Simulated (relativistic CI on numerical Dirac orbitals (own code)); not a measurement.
**One change at a time: At LXVII**

Base calculation: Dirac-Coulomb-Breit CI, separate exchange-only KLI orbitals for each configuration, a model potential for QED, unscaled Slater integrals.

Configurations in the expansion (outside the closed core [Ne]): 3s²3p⁶3d, 3s²3p⁵3d², 3s3p⁶3d², 3s²3p⁶4s, 3s²3p⁶4p, 3s²3p⁶4d, 3s²3p⁵3d4s, 3s²3p⁶4f, 3s²3p⁵3d4p, 3s²3p⁵3d4d, 3s3p⁶3d4s, 3s²3p⁵3d4f, 3p⁶3d²4p, 3s3p⁶3d4p, 3s²3p⁶5s, 3s3p⁶3d4d, 3s²3p⁶5p, 3s3p⁶3d4f, 3s²3p⁶5d, 3s²3p⁶5f, 3s²3p⁶5g, 3p⁶3d³, 3p⁵3d⁴, 3p⁵3d³4s, 3p⁶3d²4s, 3p⁵3d²4s², 3p⁶3d²4d, 3p⁵3d³4d, 3p⁵3d²4s4d. Double excitations out of closed p, d and f shells are left out; levels of such configurations are missing from the list, as are those of other unlisted configurations, and high levels can miss mixing partners. These lack a partner that the ground configuration has and come out too high: 3s²3p⁵3d4p, 3s²3p⁵3d4f.

The lowest level and the first level of each name with at least 55 % of one term (blank where a level has no safe partner in the second run):

```csv
Level,Base (eV),Shift (eV)
3s²3p⁶3d ²D3/2,0.00,0.00
3s²3p⁶3d ²D5/2,147.80,+3.21
3s²3p⁵3d² ⁴D°1/2,308.97,+1.68
3s²3p⁵3d² ⁴G°9/2,449.74,+6.52
3s²3p⁵3d² ²H°11/2,462.73,+8.26
3s²3p⁵3d² ²G°9/2,484.27,+6.88
3s²3p⁵3d² ²F°5/2,515.35,+5.88
3s²3p⁵3d² ²P°1/2,522.78,+4.52
3s²3p⁵3d² ⁴G°11/2,596.88,+10.33
3s3p⁶3d² ⁴F3/2,1259.97,+2.21
3s3p⁶3d² ⁴F7/2,1403.90,+6.28
3s3p⁶3d² ⁴P3/2,1416.95,+4.58
3s3p⁶3d² ²G9/2,1423.70,+7.73
3s3p⁶3d² ²F5/2,1427.61,+5.84
3s3p⁶3d² ²G7/2,1434.36,+6.75
3s3p⁶3d² ²P1/2,1444.09,+4.20
3s3p⁶3d² ⁴F9/2,1553.53,+9.87
```

At this charge energies of transitions that change n are usually good to better than 1 %, and those within a shell (Δn = 0) to a few per cent.

Task: One thing was changed in a second run, which moved the levels as shown. Which?
A. configuration mixing switched off
B. QED terms removed
C. Breit term removed
D. P86 correlation estimate

Result: C. Breit term removed. The Breit term mainly narrows fine-structure intervals, so removing it widens them.

LS names give the leading component of a level, which can be under half, so a name can repeat, a term be missing and a line seem to break the LS rules.

Time and hardware: of two timed runs behind this, the shorter needed 2.4 s of wall time and the longer 4 s, on one thread of Intel Xeon Platinum 8488C (Sapphire Rapids). The hosts were shared with other jobs.
